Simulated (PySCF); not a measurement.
Spectra and structures to be paired. Method: TDDFT wB97X-D/def2-SVPD, vertical, gas phase, core orbitals frozen in the response (PySCF). Geometries: GFN2-xTB; one conformer of each isolated species. Triplets are in the Tamm–Dancoff approximation.

A. `N#Cc1ccccc1`
B. `C=C(C)C`
C. `C=C[P@@]1(=S)C[C@H]1C`
D. `CCP(C)C`
E. `[C-]#[NH+]`

Lowest singlet levels (six at most, fewer where fewer were computed) with oscillator strengths:

1. 233 nm (f 0.007); 214 nm (f 0.211); 184 nm (f 0.000); 180 nm (f 0.416); 178 nm (f 0.600); 169 nm (f 0.000); T1 3.93 eV
2. 150 nm (f 0.155 summed over 2 states); 143 nm (f 0.000); 138 nm (f 0.000 summed over 2 states); 128 nm (f 0.029); 120 nm (f 0.156) [of 8 roots; the last level is left out, as the window may have cut its degenerate partner]; T1 5.95 eV
3. 258 nm (f 0.060); 245 nm (f 0.001); 234 nm (f 0.020); 213 nm (f 0.034); 196 nm (f 0.008); 190 nm (f 0.052); T1 4.13 eV
4. 175 nm (f 0.009); 167 nm (f 0.450); 150 nm (f 0.037); 148 nm (f 0.000); 147 nm (f 0.000); 139 nm (f 0.044); T1 4.60 eV
5. 186 nm (f 0.115); 183 nm (f 0.121); 181 nm (f 0.016); 162 nm (f 0.317); 156 nm (f 0.009); 153 nm (f 0.004); T1 5.61 eV

Question: Which spectrum belongs to which structure?

Answer: 1 = A, 2 = E, 3 = C, 4 = B, 5 = D.
- A: S1 at 5.32 eV, HOMO-1→LUMO (61%), HOMO→LUMO+1 (37%); Löwdin shares by element: HOMO carbon 49% or more, nitrogen 15% (atoms not listed hold the other 36%); LUMO carbon 46% or more, nitrogen 12% (atoms not listed hold the other 42%); HOMO -9.61 and LUMO 0.07 eV; point group C2v, 2 of its 6 listed states under f = 0.0005.
- B: S1 at 7.08 eV, HOMO→LUMO (92%); Löwdin shares by element: HOMO carbon 85% (atoms not listed hold the other 15%); LUMO carbon 59% (atoms not listed hold the other 41%); HOMO -8.95 and LUMO 2.36 eV; point group C2v, 2 of its 6 listed states under f = 0.0005.
- C: S1 at 4.81 eV, HOMO→LUMO (97%); Löwdin shares by element: HOMO sulfur 62%, carbon 16% or more, phosphorus 16%; LUMO carbon 67% or more, phosphorus 11% (atoms not listed hold the other 23%); HOMO -7.97 and LUMO 0.74 eV.
- D: S1 at 6.66 eV, HOMO→LUMO+1 (80%); Löwdin shares by element: HOMO phosphorus 61%, carbon 30% or more; LUMO carbon 47% (atoms not listed hold the other 53%); HOMO -8.27 and LUMO 2.44 eV.
- E: S1 at 8.24 eV, HOMO→LUMO/LUMO+1 (98%); Löwdin shares by element: HOMO carbon 83%, nitrogen 16%; LUMO (one of a set within 0.03 eV) carbon 58%, nitrogen 36%, hydrogen 6%; HOMO -11.06 and LUMO 2.38 eV; point group C∞v, 3 of its 7 listed states under f = 0.0005.

A slash joins orbitals within 0.01 eV of each other, whose weights are summed (≥ marks a lower bound).

Time and hardware: 5 timed runs behind this (TDDFT wB97X-D/def2-SVPD; inputs of 3 to 16 atoms) took 0.8 to 49 s of wall time each (median 30 s), on one thread of Arm Neoverse V1 (where recorded). Some hosts were shared with other jobs, which can slow a run.
